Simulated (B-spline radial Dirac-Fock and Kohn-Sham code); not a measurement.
## 3d3/2 emission of Fr

System: the free francium atom, 1s2 2s2 2p6 3s2 3p6 3d10 4s2 4p6 4d10 4f14 5s2 5p6 5d10 6s2 6p6 7s1.

These are calculated numbers from a radial finite-basis atomic code; the model is one-electron (LDA, Dirac) transition rates at Dirac-Fock energies.

```tsv
line	multipole	energy (eV)	rate (s⁻¹)	share (%)
M4-N2	E1	2122.6	7.37e+12	3.95
M4-N3	E1	2290.5	7.09e+11	0.380
M4-N6	E1	2873.2	1.76e+14	94.6
M4-O2	E1	2951.0	1.58e+12	0.845
M4-O3	E1	2986.7	1.51e+11	0.0811
M4-P2	E1	3119.2	2.37e+11	0.127
```

The listed lines hold 100.0 % of the radiative rate. The radiative width is 0.123 eV in the length form and 0.124 eV in the velocity form; the two differ because the transition energies are not eigenvalue differences of the potential that gave the orbitals.
